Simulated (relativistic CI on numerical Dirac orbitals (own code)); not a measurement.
## One change at a time: U⁸²⁺

Base calculation: Dirac-Coulomb-Breit CI, orbitals from a KLI potential per configuration, model QED (radiative potential, 1s self-energy scaled to tabulated hydrogen-like ionisation energies), unscaled Slater integrals.

Configuration list (outside the closed core 1s2): 2s2 2p6, 2s2 2p5 3s, 2s2 2p5 3p, 2s2 2p5 3d, 2s 2p6 3s, 2s 2p6 3p, 2s 2p6 3d, 2s2 2p5 4s, 2s2 2p5 4p, 2s2 2p5 4d, 2s2 2p5 4f, 2s2 2p4 3s2, 2s2 2p4 3s 3p, 2s2 2p4 3s 3d, 2s2 2p4 3p2, 2s 2p6 4s. Levels of other configurations are missing.

Variants: (1) Breit term removed. Shifts of the energy above 2s2 2p6 1S_0, in eV, for the lowest level and the first level of each name with at least 55 % of one term (blank where a level changes its place among those of its configuration and J or its character, or is not in the variant):

```tsv
Level	Base	Δ(1)
2s2 2p6 1S_0	0.0	0.0
2s2 2p5 3s 3P°_2	12854.0	+37.9
2s2 2p5 3s 1P°_1	12865.9	+37.1
2s2 2p5 3p 3D_3	14160.1	+40.8
2s2 2p5 3p 1P_1	14161.4	+39.4
2s2 2p5 3p 3P_2	14178.6	+37.0
2s2 2p5 3p 1S_0	14257.7	+33.2
2s2 2p5 3d 3P°_0	14371.5	+32.3
2s2 2p5 3d 3P°_1	14384.0	+38.8
2s2 2p5 3d 3F°_4	14613.1	+48.7
2s2 2p5 3d 3D°_3	14636.6	+44.7
2s2 2p5 3d 1P°_1	14672.4	+47.2
2s2 2p5 3s 3P°_0	16762.8	+77.0
2s2 2p5 3s 3P°_1	16766.0	+80.0
2s2 2p5 3p 3D_1	16967.0	+71.9
2s2 2p5 3p 3P_0	17040.1	+65.1
2s 2p6 3s 3S_1	17454.6	+40.6
2s 2p6 3s 1S_0	17507.6	+37.1
2s 2p6 3p 3P°_1	17672.5	+32.1
2s 2p6 3p 3P°_0	17674.6	+26.5
2s2 2p5 3d 3F°_2	18291.2	+83.9
2s2 2p5 4s 3P°_2	18544.6	+44.7
```

At this charge energies of transitions that change n are usually good to better than 1 %, and those within a shell (Δn = 0) to a few per cent.

Ionisation energy from one configuration of each of the two ions, the ground ones as tabulated or assumed: base 25251.4 eV; Breit term removed 25302.7 eV. The NIST ASD value (theoretical) is 25260 ± 170 eV.

LS names give the leading component of a level, which can be under half, so a name can repeat, a term be missing and a line seem to break the LS rules.

Run times: of two timed runs behind this, the shorter needed 0.46 s of wall time and the longer 1.1 s, on one thread (processor not recorded).
